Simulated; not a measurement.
Basis-set extrapolation for C2H5AlClF (PBE0-D4/def2-TZVP geometry, frozen core, the Gaussian-basis code of the program). Multiplicity 1, RHF reference.

```json
{"": "HF", "def2-TZVPP": "-879.581333", "def2-QZVPP": "-879.609236"}
{"": "MP2 correlation", "def2-TZVPP": "-0.859051", "def2-QZVPP": "-0.931202"}
{"": "CCSD(T) correlation", "def2-TZVPP": "-0.943412", "def2-QZVPP": "not run"}
```

Energies in hartree. Use E(X) = E(∞) + A·exp(−7.88·√X) for Hartree–Fock and E(X) = E(∞) + B·X^(−2.97) for correlation, with X = 3 and 4, and add CCSD(T) minus MP2 of the smaller set to the MP2 limit.

**Question.** What is the CCSD(T) energy at the basis-set limit?

**Answer.** HF limit: -879.609236 + (-0.027903) × 0.13774 = -879.61308. MP2 limit: -0.931202 + (-0.072151) × 0.74074 = -0.98465. Higher-order term: -0.943412 − (-0.859051) = -0.08436. Total: -880.68209 hartree, 413.1 kJ/mol below CCSD(T)/def2-TZVPP.

Wall-clock times of runs on this molecule (10 atoms): PBE0-D4/def2-TZVPP single point, 3.3 s; PBE0-D4/def2-TZVP vibrational analysis, 2.4 min. They ran on 4 threads of Arm Neoverse V1. The hosts were shared, so the times are rough. The program was a development build.
